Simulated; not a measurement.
Reactions of `[SiH3][SiH2][GeH2][GeH2][SiH2][GeH3]`.

Isolated molecules relaxed with PBE0-D4/def2-TZVP; ΔE leaves out vibrations. CCSD(T)/CBS is the MP2 limit (def2-TZVPP, def2-QZVPP) plus CCSD(T) − MP2 in def2-TZVPP, frozen cores. This one scheme is used for every species. For Ge outer-core shells are correlated without core-valence functions, which leaves a few kJ/mol of doubt a bond. Scalar relativity is left out up to krypton. One conformer a species, not always the lowest.

Task: Order these by ΔE at CCSD(T)/CBS, lowest first. (Estimate.)
A. `[SiH3][SiH2][GeH2][GeH2][SiH2][GeH3]` + `N=C(O)[SiH3]` → `N=C(O)[SiH2][SiH3]` + `[SiH3][GeH2][GeH2][SiH2][GeH3]`
B. `[SiH3][SiH2][GeH2][GeH2][SiH2][GeH3]` + `[SiH3]O[SiH2]S` → `[SiH3][SiH2]O[SiH2]S` + `[SiH3][GeH2][GeH2][SiH2][GeH3]`
C. `[SiH3][SiH2][GeH2][GeH2][SiH2][GeH3]` + `[SiH3]N[SiH3]` → `[SiH3][NH][GeH3]` + `[SiH3][SiH2][GeH2][GeH2][SiH2][SiH3]`
D. `[SiH3][SiH2][GeH2][GeH2][SiH2][GeH3]` + `C#C[SiH2]S` → `C#C[SiH2]S[SiH3]` + `[SiH3][GeH2][GeH2][SiH2][GeH3]`

Result: D (-0.57 eV), A (+0.08 eV), B (+0.17 eV), C (+0.64 eV).

Largest T1 diagnostic: 0.015, for `N=C(O)[SiH2][SiH3]`.

Wall times of runs on species here: PBE0-D4/def2-TZVP vibrational analysis (5 runs), 68 s to 2.8 min each. They ran on 2 threads of various Arm Neoverse and Intel Xeon processors (where recorded). Some shared hosts; development build.
